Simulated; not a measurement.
Reactions of methyl methacrylate, C5H8O2.

Computed with an electronic-structure code on PBE0-D4/def2-TZVP structures; ΔE is electronic, products minus reactants. CCSD(T)/CBS is the MP2 limit (def2-TZVPP, def2-QZVPP) plus CCSD(T) − MP2 in def2-TZVPP, frozen cores. Functionals use def2-TZVPP. def2 core potentials past Kr. For Mg, Sn, Te outer-core shells are correlated without core-valence functions, which leaves a few kJ/mol of doubt a bond. Each species was taken in one conformer, which may not be the lowest. Close contacts that the SMILES don't draw, and that count in the energies: S···B 2.15 Å in `CBCS`.

```json
{"reaction": "`C=C(C)C(=O)OC` + `C[S][Sn][SH]` → `C[S][Sn][S]C` + `C=C(C)C(=O)O`", "MP2/CBS(def2) (eV)": "-0.12", "r2SCAN-D4 (eV)": "-0.05"}
{"reaction": "`C=C(C)C(=O)OC` + H₂Te → `C=C(C)[TeH]` + `COC=O`", "MP2/CBS(def2) (eV)": "0.16", "r2SCAN-D4 (eV)": "0.35"}
{"reaction": "`C=C(C)C(=O)OC` + `[F][Mg][SH]` → `C[S][Mg][F]` + `C=C(C)C(=O)O`", "MP2/CBS(def2) (eV)": "-0.15", "r2SCAN-D4 (eV)": "-0.08"}
{"reaction": "`C=C(C)C(=O)OC` + `CBCS` → `CBCSC` + `C=CC(=O)OC`", "MP2/CBS(def2) (eV)": "0.36", "r2SCAN-D4 (eV)": "0.36"}
{"reaction": "`C=C(C)C(=O)OC` + `[SiH3]SCS` → `CSCS[SiH3]` + `C=CC(=O)OC`", "MP2/CBS(def2) (eV)": "0.06", "r2SCAN-D4 (eV)": "0.08"}
{"reaction": "`C=C(C)C(=O)OC` + `[SiH3]S` → `C=C(C)S[SiH3]` + `COC=O`", "MP2/CBS(def2) (eV)": "0.29", "r2SCAN-D4 (eV)": "0.40"}
```

(1) Give the CCSD(T)/CBS values in the same order. (An estimate is asked.)

Largest T1 diagnostic: 0.016, for `C[S][Sn][SH]`.

Answers

(1) The calculation gave: -0.07, 0.25, -0.10, 0.31, 0.08, 0.36 eV.

Wall-clock times of runs on species here (3 to 15 atoms): PBE0-D4/def2-TZVPP single point (16 runs), 0.25 to 8.5 s each on 2 to 4 threads, plus one NVIDIA H100 GPU for 2 of the runs; PBE0-D4/def2-TZVP vibrational analysis (12 runs), 1.5 s to 3.9 min each on 2 to 4 threads, plus one NVIDIA H100 GPU for one of the runs. They ran on various AMD EPYC, Arm Neoverse and Intel Xeon processors (where recorded). Some hosts and some GPUs were shared, and the program was a development build.
